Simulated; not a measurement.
The numbers below are computed, except where a source is named.
All-electron atom: Fl in [Rn] 5f14 6d10 7s1 7p2 7d1 (a chosen configuration; the ground configuration is not known). Code: a radial shooting solver on a logarithmic mesh with Libxc functionals. Model: Dirac Kohn-Sham, HCTH/407, spin-unpolarised, spherical densities, finite nucleus; open shells are shared between the two j in proportion to 2j + 1; Fermi nuclear charge, rms radius 6.1 fm (estimated from 0.836 A^(1/3) + 0.57 fm).

Unscreened Slater integrals over Kohn-Sham orbitals (hartree). Large and small components are both included.

\begin{tabular}{lr}
integral & value \\ \hline
F0(7d5/2,7d5/2) & 0.097550 \\
F2(7d5/2,7d5/2) & 0.047805 \\
F4(7d5/2,7d5/2) & 0.030345 \\
F0(7d5/2,7d3/2) & 0.10119 \\
F2(7d5/2,7d3/2) & 0.049336 \\
G2(7d5/2,7d3/2) & 0.049205 \\
G4(7d5/2,7d3/2) & 0.031227 \\
F0(7d5/2,7p3/2) & 0.12844 \\
F2(7d5/2,7p3/2) & 0.037783 \\
G1(7d5/2,7p3/2) & 0.028804 \\
G3(7d5/2,7p3/2) & 0.017653 \\
F0(7d5/2,7p1/2) & 0.13088 \\
G3(7d5/2,7p1/2) & 0.0063625 \\
F0(7d3/2,7d3/2) & 0.10533 \\
F2(7d3/2,7d3/2) & 0.051461 \\
F0(7d3/2,7p3/2) & 0.13798 \\
F2(7d3/2,7p3/2) & 0.044564 \\
G1(7d3/2,7p3/2) & 0.038164 \\
G3(7d3/2,7p3/2) & 0.023131 \\
F0(7d3/2,7p1/2) & 0.14123 \\
G1(7d3/2,7p1/2) & 0.014332 \\
F0(7p3/2,7p3/2) & 0.26388 \\
F2(7p3/2,7p3/2) & 0.14172 \\
F0(7p3/2,7p1/2) & 0.29892 \\
G2(7p3/2,7p1/2) & 0.13069 \\
F0(7p1/2,7p1/2) & 0.36055 \\
\end{tabular}

Time and hardware: the run behind this took 0.46 s of wall time on one thread of Arm Neoverse N1. The host was shared with other jobs, which can slow a run.
